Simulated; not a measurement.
Coulomb parameter of the 4f shell of the thulium ion Tm3+ in the model configuration [Xe] 4f11 6s1, as a second difference U = [E(n + 0.25) + E(n - 0.25) - 2 E(n)] / (0.25)^2 with all orbitals relaxed. "Bare": the charge of the atom changes with n. "Screened": the 6s shell takes up the change at fixed total charge, which measures U(4f,4f) + U(6s,6s) - 2 U(4f,6s). Calculated with a radial shooting solver on a logarithmic mesh with Libxc functionals: scalar-relativistic Kohn-Sham, LDA (Slater exchange, Perdew-Wang correlation), spin-unpolarised, spherical densities, point nucleus. Estimate both.

Answer. U(bare) = 21.211 eV, U(screened by 6s) = 8.979 eV, against the Slater integral F0(4f,4f) = 35.364 eV with frozen orbitals.

Run times: 5 timed runs behind this took 0.19 s of wall time each, on one thread (processor not recorded).
